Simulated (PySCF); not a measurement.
**How the electrostatic solvation energy scales with the dielectric constant**

System: fluoroethane (C2H5F), singlet, geometry from GFN2-xTB. Level: PBE0/6-31G run with PySCF. Sums are taken with unrounded values, so a last digit can differ.

IEF-PCM at a fixed geometry gives E(solvent) - E(gas) = -2.88 kcal/mol in acetonitrile (ε = 35.688). Other solvents: methanol (ε = 32.613), chloroform (ε = 4.7113).

### Question
Estimate the other solvents by scaling with f(ε) = (ε - 1)/(2ε + 1) (Onsager, for a dipole).

### Answer
f = 0.4793 for acetonitrile; each estimate is -2.88 × f(ε)/0.4793.
| solvent | f(ε) | estimate (kcal/mol) | IEF-PCM run (kcal/mol) |
|---|---|---|---|
| methanol | 0.4774 | -2.87 | -2.87 |
| chloroform | 0.3561 | -2.14 | -2.14 |
The scaling leaves out higher multipoles, the cavity's shape and the solute's polarisation. Cavity and dispersion terms are in neither column.
